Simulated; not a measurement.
All-electron atom: No2+ in [Hg] 5f14 6p5.75 6f0.25 (fractional occupations, a model configuration). All-electron calculation, scalar-relativistic Kohn-Sham, r2SCAN, spin-unpolarised, spherical densities, finite nucleus; meta-GGA in the generalised Kohn-Sham scheme; Fermi nuclear charge, rms radius 5.9 fm (estimated from 0.836 A^(1/3) + 0.57 fm). Program: a radial shooting solver on a logarithmic mesh with Libxc functionals.

Local quantities along the radius. ELF = 1/(1 + alpha^2) is the electron localisation function; alpha = (tau - tau_W)/tau_unif compares the Pauli kinetic energy density with that of the uniform gas. tau is taken from the large components.

```
   r/bohr * ELF (the largest magnitude, 1, reaches the edge; | marks zero)
0.0008236 |                                                      *
0.0009743 |                                                      *
 0.001162 |                                                      *
 0.001374 |                                                      *
 0.001626 |                                                      *
 0.001939 |                                                      *
 0.002293 |                                                      *
 0.002713 |                                                      *
 0.003235 |                                                      *
 0.003827 |                                                      *
 0.004527 |                                                     *
 0.005398 |                                                     *
 0.006385 |                                                    *
 0.007553 |                                                 *
 0.009007 |                                           *
  0.01065 |                                  *
   0.0126 |                        *
  0.01503 |                  *
  0.01778 |                  *
  0.02103 |                       *
  0.02508 |                                *
  0.02967 |                                      *
  0.03509 |                                        *
  0.04185 |                                     *
   0.0495 |                             *
  0.05856 |                    *
  0.06982 |                   *
   0.0826 |                           *
  0.09771 |                                    *
   0.1165 |                                     *
   0.1378 |                            *
    0.163 |                  *
   0.1944 |                     *
     0.23 |                                 *
    0.272 |                                      *
   0.3244 |                                 *
   0.3837 |                    *
   0.4539 |               *
   0.5413 |                            *
   0.6403 |                                  *
   0.7575 |                               *
   0.9032 |                          *
    1.068 |                        *
    1.264 |                          *
    1.507 |                           *
    1.783 |                        *
    2.109 |                *
    2.515 |      *
    2.975 | *
    3.519 *
    4.196 *
    4.964 *
    5.872 *
    7.002 *
    8.283 *
    9.798 *
    11.68 *
    13.82 *
    16.35 *
```

On this mesh the ELF has minima near r = 0.018, 0.070, 0.16, 0.45, 1.1 bohr, which separate the shells, and maxima near 0.035 (0.75), 0.12 (0.69), 0.27 (0.71), 0.64 (0.64), 1.5 (0.51).

Self-consistent cycle (total energy in hartree, residual of the potential): 1: -36514.78651, 2e+01; 2: -36540.48678, 1e+01; 3: -36544.76263, 2e+00; 4: -36544.50503, 2e+00; 5: -36544.92662, 4e-01; 6: -36545.03444, 8e-02; 7: -36545.03857, 2e-03; 8: -36545.03866, 6e-03; 9: -36545.03869, 6e-04; 10: -36545.03869, 4e-05; 11: -36545.03869, 1e-05; 12: -36545.03869, 3e-06.

Timing: the calculation behind this took 0.25 s of wall time on one thread (processor not recorded).
